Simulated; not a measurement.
Values are calculated unless marked as measured or tabulated.
Po III, 82 electrons, occupied as [Hg] 6p2.

Code: a radial shooting solver on a logarithmic mesh with Libxc functionals. Model: Dirac Kohn-Sham, BLYP, spin-unpolarised, spherical densities, finite nucleus; open shells are shared between the two j in proportion to 2j + 1; Fermi nuclear charge, rms radius 5.5628 fm.

Energy parts (eV):
part                       energy
total                  -605195.56
kinetic                 710152.09
electron-nucleus      -1534734.81
Hartree                 230477.99
exchange-correlation    -11090.84

Orbitals (lengths in bohr, moments of r in powers of bohr; <r^-3> diverges for s and p1/2; r(90%) holds 90 % of the orbital's charge):
orbital      occ.  eigenvalue (eV)  <r^-3>      <r^2>  r(90%)  small-component weight
1s1/2           2        -93061.64       -  0.0003357  0.0285                1.03e-01
2s1/2           2        -16797.01       -   0.005019   0.102                2.39e-02
2p1/2           2        -16155.71       -   0.003516  0.0887                2.40e-02
2p3/2           4        -13698.93   25480   0.004694   0.101                2.10e-02
3s1/2           2        -4089.663       -    0.03249   0.248                8.09e-03
3p1/2           2        -3797.456       -    0.02944   0.239                8.04e-03
3p3/2           4        -3245.525    6077    0.03573   0.263                7.15e-03
3d3/2           4        -2764.852    1070    0.02715   0.237                7.04e-03
3d5/2           6        -2648.277   863.8    0.02885   0.243                6.81e-03
4s1/2           2        -964.6379       -     0.1547   0.531                2.82e-03
4p1/2           2        -836.6312       -     0.1563   0.538                2.72e-03
4p3/2           4        -699.6681    1516     0.1867   0.587                2.38e-03
4d3/2           4        -490.9856   244.1     0.1921   0.607                2.17e-03
4d5/2           6        -465.4280   192.3     0.2025   0.623                2.09e-03
4f5/2           6        -193.9888   43.53     0.2162   0.673                1.73e-03
5s1/2           2        -189.3229       -     0.7346    1.15                7.91e-04
4f7/2           8        -188.0095   41.15     0.2223   0.682                1.70e-03
5p1/2           2        -144.1642       -     0.8308    1.23                7.03e-04
5p3/2           4        -116.9467   297.6      1.009    1.36                5.92e-04
5d3/2           4         -53.1641   33.95      1.515    1.71                4.04e-04
5d5/2           6         -49.6941   26.13      1.620    1.77                3.80e-04
6s1/2           2         -33.7667       -      4.378    2.84                1.46e-04
6p1/2    0.666667         -23.4498       -      5.993    3.36                1.05e-04
6p3/2     1.33333         -20.2473   34.44      7.402    3.73                8.52e-05

The highest occupied level is 6p3/2 at -20.247 eV. Summed over all electrons, <r^2> = 52.58 bohr^2, which gives a Langevin (diamagnetic) susceptibility term of -41.6 x 10^-6 cm^3/mol. The density falls to 0.001 e/bohr^3 at r = 4.03 bohr. The electron density at the nucleus is 3.218e+06 e/bohr^3. For comparison, the ionisation energy in NIST's Atomic Spectra Database is 27 eV (semi-empirical). In exact Kohn-Sham theory the highest level is minus the ionisation energy, but local and semilocal functionals leave it too shallow, through self-interaction and a potential that decays too fast; potentials with the right tail come closer.

Beside tabulated values, note that spin-unpolarised runs miss the spin-polarisation part of the exchange energy of open shells.

Cost: the calculation behind this took 0.23 s (wall time) on one thread (processor not recorded).
